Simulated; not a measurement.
Basis-set series for CH$_{8}$GaNSi, SMILES `C[N]([SiH3])[GaH2]`. Charge 0, multiplicity 1. The geometry is a stationary point of PBE0-D4/def2-TZVP.

Cartesian coordinates in Å:
```
C 0.387 0.263 -1.399
N 0.135 -0.004 0.012
Si -1.522 -0.083 0.489
Ga 1.536 -0.233 1.177
H -0.035 1.226 -1.711
H -0.052 -0.510 -2.042
H 1.459 0.292 -1.608
H -1.581 -0.364 1.945
H -2.247 -1.153 -0.257
H -2.230 1.198 0.198
H 2.952 -0.118 0.524
H 1.196 -0.513 2.672
```

```csv
functional,basis,functions,energy (Eh),HOMO (eV),LUMO (eV)
PBE0-D4,def2-TZVPP,264,-2311.58717,-7.08,-1.10
PBE0-D4,def2-QZVPP,513,-2311.64716,-7.09,-1.16
ωB97M-V,def2-TZVPP,264,-2311.88983,-9.35,0.56
ωB97M-V,def2-QZVPP,513,-2311.94754,-9.35,0.30
```

Give the rows for def2-SVP. (Best estimate.)

The program gave:
```tsv
functional	basis	functions	energy (Eh)	HOMO (eV)	LUMO (eV)
PBE0-D4	def2-SVP	118	-2311.12814	-7.03	-1.01
ωB97M-V	def2-SVP	118	-2311.42477	-9.26	0.70
```

Positive LUMOs are unbound and depend on the basis. Scalar relativity is left out up to krypton.

Wall-clock times of runs on this molecule (12 atoms): PBE0-D4/def2-SVP single point, 1.7 s; B97M-V/def2-TZVPP single point, 11 s; PBE0-D4/def2-QZVPP single point, 16 s; PBE0-D4/def2-TZVP vibrational analysis, 2.7 min. They ran on 4 threads of Arm Neoverse V2. The hosts were shared, so the times are rough. The program was a development build.
